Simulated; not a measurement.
Species: H₂BSeO, charge -1, multiplicity 1. 
Geometry from a B3LYP-D3(BJ)/def2-TZVP optimisation:
```
B
O 1 1.3815
H 2 0.9705 1 114.61
Se 1 2.1763 2 109.54 3 0.00
H 4 1.5126 1 106.36 2 0.00
```
Charge -1, spin multiplicity 1.

Computed values are from the program. Conventions: valence correlation only, UHF/UKS for unpaired electrons, spin-orbit terms neglected. The frozen core is the preceding noble-gas configuration, with the filled d and f shells of earlier blocks. No relativistic terms. Basis-set limits of correlation are two-point, X^-3; Hartree-Fock from the larger set. The bracket is a focal-point correction in the basis named.

In the largest basis the Hartree-Fock reference is not the lowest determinant (it is unstable), so HF and MP2 rows are strained. 

Task: What is the T1 diagnostic at CCSD/cc-pVQZ?

Result: 0.017.

Task: What is the entropy, 298 K, 1 atm at B3LYP-D3(BJ)/def2-TZVP?

Result: 70.7 cal/(mol K), RRHO.

Task: What is the zero-point energy at B3LYP-D3(BJ)/def2-TZVP, harmonic?

Result: 57.5 kJ/mol.

Task: What is the total energy at RI-MP2/CBS(aug-cc-pVTZ,aug-cc-pVQZ)+[CCSD(T)-MP2]/aug-cc-pVTZ?

Result: -2501.2806 Eh.

Task: What is the highest harmonic wavenumber at B3LYP-D3(BJ)/def2-TZVP?

Result: 3609 cm⁻¹.
